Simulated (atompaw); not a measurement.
**PBE PAW (atompaw) dataset for americium (Am), scalar-relativistic all-electron reference.**

Input for atompaw 4.2.0.5:

```
Am 95
GGA-PBE scalarrelativistic loggrid 2001 logderivrange -5 5 251
7 7 6 5 0 0
7 0 0
7 1 0
6 2 0
5 3 7
0 0 0
c
c
c
c
c
c
v
c
c
c
c
v
v
c
c
c
v
c
v
3
3.00 2.50 2.45 2.40
y
-0.15
n
n
y
3.65
n
y
-0.85
n
custom polynom vanderbiltortho sinc
4 1 vpsmatchnc
3.00
3.00
2.20
3.00
3.00
3.00
3.00
3.00
PWSCFOUT
UPFDX 0.0125d0 UPFXMIN -7.d0 UPFZMESH 95.d0
END
```

Command:

```bash
atompaw < Am.input > Am.log
```

Resulting log (summary file):

```
Completed calculations for Am (AE)

 Exchange-correlation type: GGA, Perdew-Burke-Ernzerhof

 Radial integration grid is logarithmic
 r0 =   7.3182042E-05 h =   6.9522940E-03   n =      2001 rmax =   8.0000000E+01

 Scalar relativistic calculation

 AEatom converged in  33 iterations
   nz     =  95.00
   delta  =       2.626718740579E-15

 All Electron Orbital energies:
  n  l      occupancy      energy
  1  0      2.0000000E+00 -9.2369421E+03
  2  0      2.0000000E+00 -1.7492374E+03
  3  0      2.0000000E+00 -4.4687269E+02
  4  0      2.0000000E+00 -1.1667354E+02
  5  0      2.0000000E+00 -2.6947657E+01
  6  0      2.0000000E+00 -4.7401512E+00
  7  0      0.0000000E+00 -1.0874807E+00
  2  1      6.0000000E+00 -1.4348110E+03
  3  1      6.0000000E+00 -3.6034051E+02
  4  1      6.0000000E+00 -8.8470204E+01
  5  1      6.0000000E+00 -1.8098675E+01
  6  1      6.0000000E+00 -2.6809012E+00
  7  1      0.0000000E+00 -7.1814552E-01
  3  2      1.0000000E+01 -2.8937916E+02
  4  2      1.0000000E+01 -6.1499855E+01
  5  2      1.0000000E+01 -9.1630183E+00
  6  2      0.0000000E+00 -9.6744164E-01
  4  3      1.4000000E+01 -3.3378803E+01
  5  3      7.0000000E+00 -1.1799543E+00

 Total energy
   Total                    :   -60779.51460029507143

 ---
 Completed calculations for Am (SC)

 Exchange-correlation type: GGA, Perdew-Burke-Ernzerhof

 Radial integration grid is logarithmic
 r0 =   7.3182042E-05 h =   6.9522940E-03   n =      2001 rmax =   8.0000000E+01

 Scalar relativistic calculation

 SCatom converged in   2 iterations
   nz     =  95.00
   delta  =       7.125093518480E-17

 Valence Electron Orbital energies:
  n  l      occupancy      energy
   7  0      0.0000000E+00 -1.0874807E+00
   6  1      6.0000000E+00 -2.6809012E+00
   7  1      0.0000000E+00 -7.1814552E-01
   6  2      0.0000000E+00 -9.6744164E-01
   5  3      7.0000000E+00 -1.1799543E+00

 Total energy
   Total                    :   -60779.51460027717258
   Valence                  :    -1097.85326912751543

 PAW parameters:
       lmax =            3
         rc =    3.0057298732637454
        irc =         1529
   rc_shape =    2.5086780882332733
    rc_vloc =    2.4568952502980794
    rc_core =    2.4061812557896549
   Vloc: VPS match (norm-conservation) with l= 4;e=   1.0000E+00
   Projector type: polynomial pseudization + Vanderbilt ortho.
   Sinc^2 compensation charge shape zeroed at   2.5087E+00

 Number of basis functions     8
 No.   n  nodes  l      Energy         Cp coeff         Occ
  1    7    6    0   -0.1087481E+01  0.1402009E+02  0.0000000E+00
  2  999    7    0   -0.1500000E+00  0.1815823E+01  0.0000000E+00
  3    6    4    1   -0.2680901E+01  0.7894401E+00  0.6000000E+01
  4    7    5    1   -0.7181455E+00  0.2032583E+02  0.0000000E+00
  5    6    3    2   -0.9674416E+00  0.1393203E+01  0.0000000E+00
  6  999    4    2    0.3650000E+01  0.3244173E+00  0.0000000E+00
  7    5    1    3   -0.1179954E+01 -0.3188705E+01  0.7000000E+01
  8  999    2    3   -0.8500000E+00 -0.1201473E+02  0.0000000E+00

 Eigenvalues of overlap operator (in the basis of projectors):
    1        6.87221711E-01
    2        8.75448491E-01
    3        1.77057891E+00
    4        9.00870161E+00
    5        3.32003225E+01
    6        2.31080459E+02
    7        4.48145483E+02
    8        6.45211223E+03

 Orbital leakage outside PAW augmentation regions
   orb  is_core?  %out_of_sphere
   1 0    T           0.00
   2 0    T           0.00
   3 0    T           0.00
   4 0    T           0.00
   5 0    T           0.00
   6 0    T           0.29
   7 0    F          64.42
   2 1    T           0.00
   3 1    T          -0.00
   4 1    T          -0.00
   5 1    T           0.00
   6 1    F           3.07
   7 1    F          87.54
   3 2    T           0.00
   4 2    T           0.00
   5 2    T           0.00
   6 2    F          35.02
   4 3    T           0.00
   5 3    F           2.39

 Summary of PAW energies
   Total valence energy     :  -1097.85328737184932
   Smooth energy            :      1.43052489697896
   One center               :  -1099.28381226882834
   Smooth kinetic           :     17.95032535124357
   Vloc energy              :    -19.94033819286113
   Smooth exch-corr         :     -7.68117232189550
   One-center xc            :   -992.71610006983337
```

Note: ghost states, extra bound levels that the all-electron valence spectrum of the same l lacks: s at -94.8 eV, s at -28.8 eV, p at -2.46 eV. A true bound ghost makes a file unfit for plane-wave use.

The run took about 6 s on one core of a shared server CPU.
